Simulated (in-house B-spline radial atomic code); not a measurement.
At²⁺. Computed with a B-spline radial atomic code. Model: non-relativistic spherical atom: semilocal Troullier-Martins pseudo-atom, one channel per l, against all electrons, high spin, G0W0 and RPA with empty states to l = 8, local potential for every l without a channel, a model core (radius 0 = none) keeps its share of the functional.

The core holds an angular momentum without a channel of its own, so the local potential lets valence electrons into it.

Without relativity these are model numbers for so heavy an element.

What the tables leave out is listed at the end.

The pseudopotential gives back the lowest level of each angular momentum of its own functional in the configuration it was made in; a second state of the same l is only approximately right. Exact exchange, RPA and GW see the smooth pseudo-orbitals and miss the exchange with the core, for which the functional's share stands in. The column with an uncorrelated core keeps all orbitals and exact exchange, and so separates missing core correlation from pseudisation. Only the three outermost levels and the lowest empty one were computed. RPA here is direct RPA, with no exchange kernel, and its energies carry an (l + 1/2)⁻⁴ tail. A hybrid on a potential with a model core restores only its own semilocal share of the core's exchange.

Command:
```bash
python run_psgw.py task.json out
```
Settings (lengths in bohr, energies in hartree):
```
Z                      85
electrons              83
configuration          [Xe] 4f14 5d10 6s2 6p3
generated_in           [Xe] 4f14 5d10 6s2 6p3
functional             pbe,pbe
core_shells            13
radius_factor          1.15
core_correction        True
```

Time taken, with all properties: 52 s on 1 thread of Arm Neoverse N1 (shared host).

Given: made with PBE; model core radius 1.649 bohr; local radius 2.364 bohr; mean-field start PBE.

Valence shells of the generating configuration: 6s, 6p.

Channel: s 2.181, p 2.465, d 3.4 (radii in bohr).

Computed: largest level miss in the spin-unpolarised generating configuration 0 eV; valence RPA correlation energy all-electron orbitals -0.16785 hartree; all-electron RPA polarisability, core included 15.834 bohr³; pseudo-atom RPA polarisability 15.867 bohr³.

```csv
level,occupied,mean-field all-electron (eV),mean-field pseudo minus all (eV),G0W0 all-electron (eV),G0W0 uncorrelated core minus all (eV),G0W0 pseudo minus all (eV),exchange self-energy all-electron (eV),exchange self-energy pseudo (eV)
6p up,1,-23.749,-0.001,-28.411,0.404,0.253,-18.874,-15.065
6s down,1,-30.683,-0.018,-35.304,1.017,0.476,-17.447,-11.608
6p down (empty),0,-21.436,-0.017,-18.139,0.495,-0.02,-6.3712,-2.5498
```

Problem. What is the valence RPA correlation energy pseudo?

Solution. -0.18921 hartree.

Given: mean-field start PBE0.

Computed: valence RPA correlation energy all-electron orbitals -0.15286 hartree; valence RPA correlation energy pseudo -0.17306 hartree; all-electron RPA polarisability, core included 14.396 bohr³.

| level | occupied | mean-field all-electron (eV) | mean-field pseudo minus all (eV) | G0W0 all-electron (eV) | G0W0 uncorrelated core minus all (eV) | G0W0 pseudo minus all (eV) | exchange self-energy all-electron (eV) | exchange self-energy pseudo (eV) |
| --- | --- | --- | --- | --- | --- | --- | --- | --- |
| 6p up | 1 | -25.059 | 0.162 | -28.532 | 0.392 | 0.364 | -18.846 | -14.968 |
| 6s down | 1 | -31.614 | 0.453 | -35.268 | 1.011 | 1.011 | -17.277 | -11.428 |
| 6p down (empty) | 0 | -20.328 | 0.125 | -17.987 | 0.48 | 0.176 | -6.1141 | -2.4915 |

Problem. What is the pseudo-atom RPA polarisability?

Solution. 14.826 bohr³.

Among the listed levels the largest G0W0 shift of the pseudo-atom is +1.01 eV, for 6s down on the PBE0 start, while leaving the core uncorrelated moves that level by +1.01 eV. The rest, +0.00 eV, comes from pseudisation and the lost core exchange. Not in the tables (levels of low weight, unsolved or above zero; the highest and the empty levels are kept at any weight): on PBE the G0W0 levels 6s up (pseudo minus all +0.31 eV, weights 0.30 and 0.31); on PBE0 the G0W0 levels 6s up (pseudo minus all +0.77 eV, weights 0.40 and 0.34); no Hartree-Fock pseudo-atom is run with a model core.
